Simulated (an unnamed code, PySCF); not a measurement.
System: hydrogen bromide with 1 H2O, sum formula H₃OBr, net charge 0, singlet state. SMILES: Br.O
Geometry from a B3LYP-D3(BJ)/def2-TZVP (unnamed code) optimisation:
```xyz
5

Br     0.4565     0.1202     0.6056
H     -0.4540    -0.0354    -0.5094
O     -1.5616    -0.3349    -1.9876
H     -1.9548    -1.2148    -1.9690
H     -1.0751    -0.2783    -2.8179
```
Charge 0, spin multiplicity 1.

Wanted: atomisation energy (electronic, to ground-state atoms), in kcal/mol. Correlated levels leave the core frozen unless marked. Open shells are spin-unrestricted. No spin-orbit coupling. The frozen core is the preceding noble-gas configuration, with the filled d and f shells of earlier blocks. Non-relativistic. FCI takes restricted orbitals. The coupled-cluster limit lacks core correlation, which all-electron functionals hold. Basis-set limits of correlation are two-point, X^-3; Hartree-Fock from the larger set.

```csv
level,program,atomisation energy (kcal/mol)
SVWN5/def2-TZVPD,unnamed code,(withheld)
revPBE/def2-TZVPD,unnamed code,320.5
M06-L/def2-TZVPD,PySCF,(withheld)
r2SCAN-D3(BJ)/def2-TZVPD,unnamed code + dftd3,327.2
B97M-V/def2-TZVPD,unnamed code,325.5
PBE0-D4/def2-TZVP,unnamed code + dftd4,321.5
TPSSh/def2-TZVPD,PySCF,324.3
r2SCANh-D4/def2-TZVPD,unnamed code + dftd4,324.1
r2SCANh/def2-TZVPD,unnamed code,323.8
wB97X/def2-TZVPD,unnamed code,(withheld)
B2PLYP-D4/def2-TZVPD,unnamed code + dftd4,323.0
SCS-MP2/def2-TZVPP,unnamed code,324.4
CCSD/6-31G,unnamed code,(withheld)
CCSD/aug-cc-pVTZ,unnamed code,319.5
CCSD/def2-QZVPP,unnamed code,322.3
FCI/STO-3G,unnamed code,270.7
"CCSD(T)/CBS(cc-pVTZ,cc-pVQZ)",unnamed code,331.2
```

### Question
Complete the blanks.

### Answer

- SVWN5/def2-TZVPD, atomisation energy (kcal/mol): 380.6
- M06-L/def2-TZVPD, atomisation energy (kcal/mol): 315.4
- wB97X/def2-TZVPD, atomisation energy (kcal/mol): 323.6
- CCSD/6-31G, atomisation energy (kcal/mol): 255.6
